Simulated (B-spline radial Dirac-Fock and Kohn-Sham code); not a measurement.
Widths and yields of inner-shell holes in Sc²⁺

System: Sc²⁺ in the configuration 1s2 2s2 2p6 3s2 3p6 3d1, inside a Watson sphere of charge -2 and radius 1.8 Å (a model of the Madelung potential; inside it an electron's potential energy is raised by 16.0 eV).

The run's input, task.json:

```json
{"items": [{
  "Z": 21,
  "q": 2,
  "cfg": [[1, 0, 2], [2, 0, 2], [2, 1, 6], [3, 0, 2], [3, 1, 6], [3, 2, 1]],
  "A": 45,
  "rrms": 3.5459,
  "watson": [-2, 1.8],
  "do": ["binding", "quiet", "decay"],
  "holes": ["K", "L1", "L2", "L3", "M1", "M2", "M3"]
}]}
```

Launch: `python xray_run.py task.json out`

Model: a relativistic independent-particle model: LDA orbitals of the hole state, radiative multipoles to third order, Auger rates from the Coulomb interaction with a continuum orbital, Dirac-Fock energies. Program: a B-spline atomic structure program.

Partial widths are in eV. Coster-Kronig decay leaves a hole in the same principal shell; its rates are the weakest part of the model, often 1.5 to 2.5 times too large and more for N holes. Holes without an open Auger channel, or with an unreliable SCF state, are not listed.

```
      hole  radiative  Auger  Coster-Kronig  total  fluorescence yield  lifetime (fs)
    K (1s)      0.159  0.666              0  0.824               0.192          0.798
   L1 (2s)   0.000942  0.182           4.39   4.57            0.000206          0.144
L2 (2p1/2)   0.000158  0.236              0  0.236            0.000670           2.79
L3 (2p3/2)   0.000159  0.238              0  0.238                   ?              ?
   M1 (3s)   1.65e-05      0          0.392  0.392            4.21e-05           1.68
```

Q: What are the fluorescence yield and the lifetime of the L3 (2p3/2) hole?

A: The yield is the radiative width over the total, 0.000670, and the lifetime is ħ/Γ = 2.77 fs.

Values without a named source are computed, but for edge energies of neutral atoms, which are taken from tables.
